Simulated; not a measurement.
Reactions of C₂H₈FNSi (`CC(F)[SiH2]N`).

Calculated with an electronic-structure code (gas phase, PBE0-D4/def2-TZVP geometries, no zero-point term in ΔE). CCSD(T)/CBS is the MP2 limit (def2-TZVPP, def2-QZVPP) plus CCSD(T) − MP2 in def2-TZVPP, frozen cores. This one scheme is used for every species. def2 core potentials past Kr. For In, Te outer-core shells are correlated without core-valence functions, which leaves a few kJ/mol of doubt a bond. One conformer a species, not always the lowest. Close contacts that the SMILES don't draw, and that count in the energies: In···F 2.49 Å in `CC(F)[SiH2][CH2][InH2]`.

Problem. Order these by ΔE at CCSD(T)/CBS, lowest first. (An estimate is asked.)
A. `CC(F)[SiH2]N` + HCl → `CC(Cl)[SiH2]N` + H–F
B. `CC(F)[SiH2]N` → `CN([SiH3])CF`
C. `CC(F)[SiH2]N` + `NC(N)O` → `CNC(N)O` + `N[SiH2]CF`
D. `CC(F)[SiH2]N` + H₂Te → `N[SiH2]C(F)[TeH]` + CH₄
E. `CC(F)[SiH2]N` + `O[SiH3]` → `N[SiH2]O[SiH3]` + `CCF`
F. `CC(F)[SiH2]N` → `CC(N)F` + `[SiH2]`
G. `CC(F)[SiH2]N` + HCl → `CC(F)Cl` + `N[SiH3]`
H. `CC(F)[SiH2]N` + `[CH3][InH2]` → `CC(F)[SiH2][CH2][InH2]` + NH₃

Solution. E (-148.8 kJ/mol), A (-42.7 kJ/mol), D (-18.3 kJ/mol), H (-7.3 kJ/mol), G (+29.4 kJ/mol), C (+37.4 kJ/mol), B (+59.0 kJ/mol), F (+285.2 kJ/mol).

Largest T1 diagnostic: 0.014, for `[SiH2]`.

Wall times of runs on species here: CCSD(T)/def2-TZVPP single point (21 runs), 0.25 s to 4.8 min each. They ran on 2 to 4 threads of various AMD EPYC, Arm Neoverse and Intel Xeon processors (where recorded), plus one NVIDIA H100 GPU for 2 of the runs. Some shared hosts and GPUs; development build.
